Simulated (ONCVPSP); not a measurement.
# revPBE ONCV dataset for Sc (Z = 21), scalar-relativistic all-electron reference.

* Element: scandium (Sc)
* Generator: ONCVPSP 4.0.1
* Type: optimised norm-conserving Vanderbilt (ONCV)
* Functional: revPBE
* Relativity: scalar-relativistic
* Frozen core: [Ne]
* Valence charge: 11
* Reference configuration: 3s2 3p6 3d1 4s1 (charge +1)
* Partial waves: 3s+4s: rc 1.55 bohr, ncon 5, nbas 10, qcut 9.9 1/bohr, 2 projectors; 3p: rc 1.20 bohr, ncon 4, nbas 7, qcut 7.4 1/bohr, 2 projectors, debl 2.8 Ha; 3d: rc 2.55 bohr, ncon 4, nbas 9, qcut 6.7 1/bohr, 2 projectors, debl 0.4 Ha
* Local potential: polynomial inside 1.10 bohr (lpopt 5, dvloc0 0 Ha)
* Core correction: Teter function, fcfact 2.75, rcfact 1.5

All-electron outer shells of the reference configuration (revPBE, scalar-relativistic, ld1.x):

```json
{"shell": "2p", "level (eV)": "-395.21", "outermost node (bohr)": "–", "outermost maximum (bohr)": "0.23"}
{"shell": "3s", "level (eV)": "-62.07", "outermost node (bohr)": "0.42", "outermost maximum (bohr)": "0.93"}
{"shell": "3p", "level (eV)": "-40.61", "outermost node (bohr)": "0.39", "outermost maximum (bohr)": "0.97"}
{"shell": "3d", "level (eV)": "-9.89", "outermost node (bohr)": "–", "outermost maximum (bohr)": "1.10"}
{"shell": "4s", "level (eV)": "-9.62", "outermost node (bohr)": "1.32", "outermost maximum (bohr)": "2.95"}
```

Q: Estimate the cutoffs (Ha) at which the residual kinetic energy of the hardest occupied pseudo-wave falls to 1 and 0.1 mHa per electron.

A: 30 Ha and 59 Ha.

Q: Does the potential have ghost states?

A: No bound ghost flagged; no localised positive-energy state flagged.

Q: Tests: 3s2 3p6 3d1 4s2; 3s2 3p6 3d1 4s0; 3s2 3p6 3d0 4s0; 3s2 3p6 3d1 4s0 4p1. Which has the largest error in its energy relative to the reference configuration, and how large is it?

A: 3s2 3p6 3d0 4s0, with +288 meV (all-electron minus pseudo) on +37.43 eV.

Timing: the ONCVPSP run behind this took 5.9 s of wall time on one thread (processor not recorded).
